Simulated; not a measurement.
Computed with an electronic-structure code on PBE0-D4/def2-TZVP structures; ΔE is electronic, products minus reactants. CBS: MP2 limit from def2 TZ/QZ plus the TZ coupled-cluster correction, frozen cores. This one scheme is used for every species. Functionals use def2-TZVPP. Each species was taken in one conformer, which may not be the lowest.

Reaction (formal exchange of groups at a B–B bond): `OBBS` + `C[SiH2]F` → `C[SiH](F)BS` + `BO`

`OBBS`:

Cartesian coordinates in Å:
```
O -0.557 -0.351 1.811
B 0.278 -0.529 0.756
B -0.146 0.025 -0.779
S 0.190 1.702 -1.237
H -0.223 -0.728 2.629
H 1.320 -1.115 0.938
H -0.627 -0.697 -1.603
H -0.234 1.692 -2.514
```

`C[SiH2]F`:

Z-matrix (Å, degrees):
```
C
Si 1 1.853
H 1 1.094 2 110.1
H 1 1.092 2 111.0 3 -119.6
H 1 1.092 2 111.1 3 119.7
F 2 1.604 1 109.4 3 179.8
H 2 1.485 1 111.5 3 61.3
H 2 1.485 1 111.5 3 -61.7
```

`C[SiH](F)BS`:

```xyz
11

C     1.148    0.992   -0.129
Si    0.119   -0.386   -0.846
F    -0.332    0.052   -2.329
B    -1.506   -0.845    0.241
S    -1.604   -0.631    1.988
H     1.570    0.698    0.836
H     0.557    1.899    0.018
H     1.982    1.229   -0.794
H     0.964   -1.607   -0.996
H    -2.493   -1.327   -0.228
H    -0.404   -0.075    2.238
```

`BO`:

```xyz
5

B    -0.242   -0.196   -0.283
O     0.147    0.815    0.519
H    -1.225   -0.015   -0.941
H     0.380   -1.223   -0.320
H     0.940    0.619    1.025
```

```tsv
species	LDA (SPW92) energy (Eh)
`OBBS`	-523.12993
`C[SiH2]F`	-428.38301
`C[SiH](F)BS`	-850.41958
`BO`	-101.09463
```

(1) Work out ΔE.

Largest T1 diagnostic among the species: 0.016.

Results:

(1) ΔE = (-850.41958) + (-101.09463) − (-523.12993) − (-428.38301) = -0.00127 Eh = -0.8 kcal/mol. CCSD(T)/CBS gives -1.0 kcal/mol.

In def2-TZVPP, CCSD(T) changes the Hartree–Fock value by −2.3 kcal/mol (the triples alone add −0.5 kcal/mol) and MP2 changes it by −2.4 kcal/mol. The D4 term adds −1.4 kcal/mol with B3LYP and −0.8 kcal/mol with PBE0; it sums over pairs of atoms, weighted by their polarisabilities, and B3LYP, whose exchange is more repulsive, gets the larger term.

B3LYP here is the variant with VWN-RPA as its local correlation; programs differ in this.

Wall times of runs on species here (5 to 11 atoms): PBE0-D4/def2-TZVPP single point (4 runs), 0.65 to 2.3 s each on 2 to 4 threads; PBE0-D4/def2-TZVP relaxation (4 runs), 3.9 to 21 s each on 2 to 4 threads; CCSD(T)/def2-TZVPP single point (4 runs), 1.9 to 40 s each on 2 to 4 threads, plus one NVIDIA H100 GPU for one of the runs; PBE0-D4/def2-TZVP vibrational analysis (4 runs), 13 s to 2.2 min each on 2 to 4 threads. They ran on various AMD EPYC, Arm Neoverse and Intel Xeon processors (where recorded). Some hosts and some GPUs were shared, so the times are rough. The program was a development build.
